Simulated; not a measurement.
A set of 12 reactions (ligand exchange), with CCSD(T)/CBS values in kJ/mol:

| reaction | ΔE |
| --- | --- |
| `[F][Ge][O][SiH3]` + HBr → `[F][Ge][Br]` + `O[SiH3]` | -17.5 |
| `[OH][GeH2][SeH]` + HCl → `[Cl][GeH2][SeH]` + H₂O | -39.3 |
| `[OH][Sn][Cl]` + H–F → `[F][Sn][Cl]` + H₂O | -39.1 |
| `BC(=O)N=C` + `BNC` → `BN(B)C` + `C=NC=O` | -100.6 |
| `[F][InH][CH2]I` + `CC(C)N` → `CC(C)[NH][InH][F]` + `CI` | -30.5 |
| `CO[Si](O)(Cl)Br` + HCl → `CO[Si](O)(Cl)Cl` + HBr | -3.6 |
| `[OH][GeH2][SiH2][SiH3]` + `O[SiH3]` → `[OH][GeH2][O][SiH3]` + `[SiH3][SiH3]` | -42.4 |
| `[SiH3][SiH2]BCl` + `CN[SiH2]F` → `CN([SiH3])[SiH2]F` + `[SiH3]BCl` | -41.2 |
| `CB(Cl)CF` + H₂S → `CB(S)CF` + HCl | 10.3 |
| `[SiH3][SiH2]BCl` + H₂S → `[SiH3][SiH2]BS` + HCl | -11.5 |
| `N=C(S)N[SiH2]F` + `BN` → `BN[SiH2]F` + `N=C(N)S` | 12.0 |
| `B[SiH2]C=O` + H–F → `O=C[SiH2]F` + BH₃ | -141.4 |

Gas-phase electronic energies from the program, PBE0-D4/def2-TZVP geometries. CBS: MP2 limit from def2 TZ/QZ plus the TZ coupled-cluster correction, frozen cores. This one scheme is used for every species. Functionals use def2-TZVPP. B3LYP here is the variant with VWN-RPA as its local correlation; programs differ in this. Elements past krypton have def2 core potentials. For Br, Ge, I, In, Se, Sn outer-core shells are correlated without core-valence functions, which leaves a few kJ/mol of doubt a bond. Scalar relativity is left out up to krypton. One conformer a species, not always the lowest. Close contacts that the SMILES don't draw, and that count in the energies: O···B 1.66 Å in `BC(=O)N=C`.

Problem. Give the mean, mean absolute and largest difference (level minus CCSD(T)/CBS, kJ/mol) for: r2SCAN-D4, PBE0-D4, ωB97X-V, ωB97M-V, B2PLYP, PBE0, B3LYP, HF/def2-TZVPP, MP2/def2-TZVPP, CCSD/def2-TZVPP, HF/def2-QZVPP, SCS-MP2/def2-QZVPP, HF/CBS(def2), MP2/CBS(def2). (An estimate is asked.)

Solution. The program gave:
```
             level  mean  mean absolute  largest
         r2SCAN-D4   2.9            5.7     26.9
           PBE0-D4   4.2            8.0     23.0
           ωB97X-V   0.0            3.4      7.6
           ωB97M-V  -0.3            3.2      9.6
            B2PLYP  -1.0            3.5     -9.6
              PBE0   4.0            8.3     24.2
             B3LYP  -0.1            5.5     12.5
     HF/def2-TZVPP  -9.0           13.5    -36.8
    MP2/def2-TZVPP  -0.9            3.4     -8.7
   CCSD/def2-TZVPP  -0.7            3.4     -7.6
     HF/def2-QZVPP  -9.5           14.2    -37.5
SCS-MP2/def2-QZVPP  -3.1            4.8    -15.1
      HF/CBS(def2)  -9.6           14.3    -37.6
     MP2/CBS(def2)  -1.4            2.3     -7.8
```

The largest T1 diagnostic in the set is 0.018, for `BC(=O)N=C` (customary mark 0.02).

CCSD(T)/CBS is a level of theory with its own doubt, and the functionals carry their triple-zeta basis error, so these figures describe this set and don't rank the functionals.

Wall times of runs on species here (2 to 15 atoms): PBE0-D4/def2-TZVPP single point (39 runs), 0.15 to 9 s each on 2 to 4 threads, plus one NVIDIA H100 GPU for 3 of the runs; wB97X-V/def2-TZVPP single point (39 runs), 0.4 to 15 s each on 2 to 4 threads, plus one NVIDIA H100 GPU for 3 of the runs; CCSD(T)/def2-QZVPP single point (12 runs), 0.75 to 78 s each on 2 to 4 threads, plus one NVIDIA H100 GPU for 3 of the runs; wB97M-V/def2-TZVPP single point (39 runs), 0.55 to 22 s each on 2 to 4 threads, plus one NVIDIA H100 GPU for 3 of the runs; MP2/def2-QZVPP single point (27 runs), 2.8 to 35 s each on 2 to 4 threads, plus one NVIDIA H100 GPU for 3 of the runs; PBE0-D4/def2-TZVP vibrational analysis (31 runs), 0.8 s to 3.4 min each on 2 to 4 threads. They ran on various AMD EPYC, Arm Neoverse and Intel Xeon processors (where recorded). Some hosts and some GPUs were shared, so the times are rough. The program was a development build.
